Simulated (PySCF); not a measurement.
Atoms are numbered as in `[CH2:1]=[CH:2][CH2:3][Ge@H:4]1[CH2:5][C@H:6]([CH3:7])[CH2:8]1`; H(Xn) means a hydrogen on atom n. Ha(C1) is cis to C3; Ha(C5), Ha(C8) are cis to C3 on the ring; Hb(C1) is trans to C3; Hb(C5), Hb(C8) are trans to C3 on the ring.

Geometry: PBE0-D3(BJ)/def2-SVP; GIAO shifts from PySCF 2.14.0 with density-fitted response routines, gas phase, non-relativistic, averaged over equivalent atoms.

At wB97X-D/pcSseg-1 (230 basis functions, 120 s wall time on 1 thread of an Arm Neoverse N1, shared host):
```csv
atoms,δ (ppm)
C2,144.4
C1,121.3
C6,32.8
C7,27.6
C5/C8,24.9
C3,21.5
Ge4,-67.8
H(C2),6.04
Ha(C1),5.30
Hb(C1),5.15
H(Ge4),4.70
H(C6),2.26
H(C3),1.84
Ha(C5)/Ha(C8),1.37
H(C7),1.08
Hb(C5)/Hb(C8),1.04
```

Scale: 13C (184.54 ppm), 1H (31.38 ppm) vs TMS; 73Ge (1329.87 ppm) vs GeMe4 (reference shieldings calculated alike).

Q: Estimate the result of repeating the calculation with PBE0/pcSseg-1.

A: 
```csv
atoms,δ at PBE0/pcSseg-1,change
C2,143.3,-1.1
C1,120.4,-0.9
C6,34.0,+1.2
C7,27.7,+0.1
C5/C8,26.1,+1.2
C3,23.2,+1.7
Ge4,-70.5,-2.7
H(C2),6.05,+0.01
Ha(C1),5.28,-0.02
Hb(C1),5.15,+0.00
H(Ge4),4.75,+0.05
H(C6),2.38,+0.12
H(C3),1.96,+0.12
Ha(C5)/Ha(C8),1.44,+0.07
H(C7),1.08,+0.00
Hb(C5)/Hb(C8),1.11,+0.07
```

δ = σ(ref) − σ, references computed at the same level: 13C (σref 184.41) and 1H (σref 31.27) against TMS; GeMe4 for 73Ge (σref 1330.28).

The largest change is at Ge4 (germanium bonded to 3 C, H, in a 4-membered ring). Cost: 230 basis functions, 120 s wall time on 1 thread of an Arm Neoverse N1, shared host. The order of the carbon signals is the same at both levels.

Relativistic effects, spin–orbit coupling among them, are left out; they matter for Ge and for the light atoms bonded to it.
